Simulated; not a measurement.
At III, 83 electrons, occupied as [Hg] 6p3.

Method: scalar-relativistic Kohn-Sham, exchange-only PBE, spin-polarised, spherical densities, point nucleus; open shells are filled with parallel spins first (spin-orbit coupling, left out, can overturn this in heavy ions); computed with a radial shooting solver on a logarithmic mesh with Libxc functionals.

Energy parts (eV):
part                   energy
total              -622100.82
kinetic             711383.52
electron-nucleus  -1558036.18
Hartree             235583.79
exchange            -11031.94

Orbitals (lengths in bohr, moments of r in powers of bohr; <r^-3> diverges for s and p1/2; r(max) is where P^2 peaks):
| orbital | occ. | eigenvalue (eV) | <r^4> | <1/r> | r(max) | <r^-3> |
|---|---|---|---|---|---|---|
| 1s up | 1 | -95964.46 | 2.946e-07 | 107.4 | 0.009291 | - |
| 1s down | 1 | -95964.40 | 2.946e-07 | 107.4 | 0.009291 | - |
| 2s up | 1 | -17411.78 | 0.00004188 | 25.25 | 0.05430 | - |
| 2s down | 1 | -17411.76 | 0.00004188 | 25.25 | 0.05430 | - |
| 2p up | 3 | -14805.85 | 0.00003569 | 21.86 | 0.04555 | 34190 |
| 2p down | 3 | -14805.80 | 0.00003569 | 21.86 | 0.04555 | 34190 |
| 3s up | 1 | -4261.458 | 0.001493 | 9.346 | 0.1532 | - |
| 3s down | 1 | -4261.420 | 0.001493 | 9.346 | 0.1532 | - |
| 3p up | 3 | -3522.469 | 0.001698 | 8.373 | 0.1542 | 8043 |
| 3p down | 3 | -3522.426 | 0.001698 | 8.373 | 0.1542 | 8043 |
| 3d up | 5 | -2804.749 | 0.001304 | 7.834 | 0.1257 | 952.6 |
| 3d down | 5 | -2804.711 | 0.001304 | 7.834 | 0.1257 | 952.6 |
| 4s up | 1 | -1017.004 | 0.03180 | 4.043 | 0.3433 | - |
| 4s down | 1 | -1016.940 | 0.03180 | 4.043 | 0.3433 | - |
| 4p up | 3 | -775.0996 | 0.04311 | 3.612 | 0.3636 | 2019 |
| 4p down | 3 | -775.0301 | 0.04310 | 3.612 | 0.3636 | 2020 |
| 4d up | 5 | -506.2462 | 0.05658 | 3.255 | 0.3684 | 213.6 |
| 4d down | 5 | -506.1676 | 0.05656 | 3.255 | 0.3684 | 213.7 |
| 4f up | 7 | -212.0992 | 0.08095 | 2.883 | 0.3275 | 44.99 |
| 4f down | 7 | -212.0108 | 0.08088 | 2.883 | 0.3275 | 45.00 |
| 5s up | 1 | -204.2400 | 0.6886 | 1.743 | 0.7357 | - |
| 5s down | 1 | -204.0464 | 0.6873 | 1.743 | 0.7358 | - |
| 5p up | 3 | -134.5064 | 1.191 | 1.498 | 0.8195 | 409.7 |
| 5p down | 3 | -134.3022 | 1.180 | 1.499 | 0.8197 | 410.1 |
| 5d up | 5 | -57.3851 | 3.395 | 1.168 | 0.9653 | 30.80 |
| 5d down | 5 | -56.8678 | 3.206 | 1.178 | 0.9640 | 31.31 |
| 6s up | 1 | -37.0809 | 23.80 | 0.6771 | 1.705 | - |
| 6s down | 1 | -34.6481 | 23.20 | 0.6895 | 1.677 | - |
| 6p up | 3 | -23.2073 | 59.56 | 0.5335 | 2.087 | 50.00 |
| 6p down | 0 | -20.4452 | 64.39 | 0.5313 | 2.069 | 50.27 |

The highest occupied level is 6p up at -23.207 eV. Summed over all electrons, <r^2> = 54.78 bohr^2, which gives a Langevin (diamagnetic) susceptibility term of -43.4 x 10^-6 cm^3/mol.

Run time: the calculation behind this took 0.42 s on one thread (processor not recorded).
